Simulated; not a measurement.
Mulliken charges of CH4AlFS (`[F][AlH][CH2]S`) from ωB97M-V/def2-TZVPP (PBE0-D4/def2-TZVP geometry).

```
atom   x (Å)   y (Å)   z (Å)  charge (e)
  F1  -2.055   0.666  -1.327      -0.340
 Al2  -0.554   1.079  -0.787       0.648
  C3   0.468  -0.181   0.297      -0.423
  S4  -0.410  -1.729   0.582      -0.154
  H5  -0.002   2.503  -1.179      -0.105
  H6   0.704   0.316   1.245       0.136
  H7   1.420  -0.359  -0.215       0.136
  H8   0.521  -2.352   1.326       0.102
```

Question: By hand: the dipole of these point charges (1 e Å = 4.8032 D).

Answer: Σ q r = (0.547, 0.307, 0.125) e Å, of length 0.640 e Å = 3.07 D.

Question: How does the dipole of the full density compare? (An estimate is asked.)

Answer: the program gave: (0.521, 0.179, 0.172) e Å, 2.77 D; the point charges give 1.11 times that, at 12° from its direction.

Point charges leave out the atoms' own dipoles, such as those of lone pairs, and Mulliken's split depends on the basis, so the close match here is no proof of good charges.

Wall-clock times of runs on this molecule (8 atoms): PBE0-D4/def2-TZVPP single point, 3.7 s; B97M-V/def2-TZVPP single point, 12 s; PBE0-D4/def2-TZVP relaxation, 22 s; PBE0-D4/def2-TZVP vibrational analysis, 2 min. They ran on 2 threads of Arm Neoverse V1. The hosts were shared with other jobs. The program was a development build.
